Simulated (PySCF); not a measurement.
triplet silylene (H2Si), triplet, at a GFN2-xTB geometry.

The PySCF input:
```python
from pyscf import gto, scf

mol = gto.M(
    atom='''
Si   -0.006391   -0.001951    0.085235
H     0.045667    1.283842   -0.567511
H     0.043812   -1.256535   -0.625785
''',
    basis='3-21g',
    charge=0,
    spin=2,
    verbose=4,
)

mf = scf.UHF(mol)
mf.kernel()
```

What dipole moment does HF/3-21G run with PySCF give?

0.20 D

What <S^2> does HF/3-21G give?

2.007

What is the computed number of basis functions (HF/3-21G)?

17

What is the computed HOMO energy (HF/3-21G)?

-8.38 eV

These values belong to the state on which the SCF converged, which isn't shown to be the lowest.
